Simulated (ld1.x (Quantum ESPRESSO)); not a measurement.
**nobelium: excitation energies, all-electron against TM**

ld1.x (Quantum ESPRESSO) 7.5 input, shortened:

```
&input
   title='No', zed=102., rel=1, dft='PBE', iswitch=3,
   config='[Rn] 5f13 6d1 7s1.5 7p0'
 /
 &inputp
   pseudotype=2, tm=.true., lloc=0,
   nlcc=.true., rcore=0.95
 /
3
6P  2  1   6.00   0.00  2.60  2.60  0.0
6D  3  2   1.00   0.00  2.40  2.40  0.0
6S  1  0   2.00   0.00  1.35  1.35  0.0
 &test
   configts(1)='6s2 6p6 6d1 7s1.5 7p0'
 /
```

Occupied shells without a wave of their own: 7s. They enter only through the test configuration that unscreens the potential, and ld1.x also counts them in the model core charge.

Energies are relative to the spin-unpolarised reference configuration 6s2 6p6 6d1 7s1.5 7p0; without spin polarisation the order of configurations can differ from experiment. The frozen-core shift is the all-electron ΔE with the core orbitals held at their reference shape minus the fully relaxed ΔE.

ld1.x takes every shell without a wave as core, so the model core holds the 7s electrons as well and exchange and correlation see them twice. This cancels in the reference configuration, but the file is broken for other ones, and its errors say nothing about a proper core correction.

| valence configuration | charge | ΔE all-electron (eV) | error AE − PS (meV) | frozen-core shift (meV) |
| --- | --- | --- | --- | --- |
| 6s2 6p6 6d1 7s2 7p0 | 0 | -3.212 | +32 | -1.1 |
| 6s2 6p6 6d1 7s1 7p0 | +1 | 4.645 | -94 | +4.6 |
| 6s2 6p6 6d1 7s0 7p0 | +2 | 18.633 | -497 | +38 |
| 6s2 6p6 6d1 7s0 7p1 | +1 | 9.893 | -171 | +18 |
| 6s2 6p6 6d1.5 7s1.5 7p0 | 0 | -1.367 | -18 | +2.9 |
| 6s2 6p6 6d1 7s1 7p1 | 0 | 0.945 | -48 | +1.6 |
| 6s2 6p6 6d0 7s2 7p0 | +1 | 1.368 | +48 | +12 |

A variational frozen-core shift is positive and of second order in the change. This column holds negative values, so the frozen-core run of ld1.x carries numerical noise or an error of first order here, and the column gives no more than the rough size of the effect.

The calculation behind this took 3.6 s of wall time on one thread (processor not recorded).
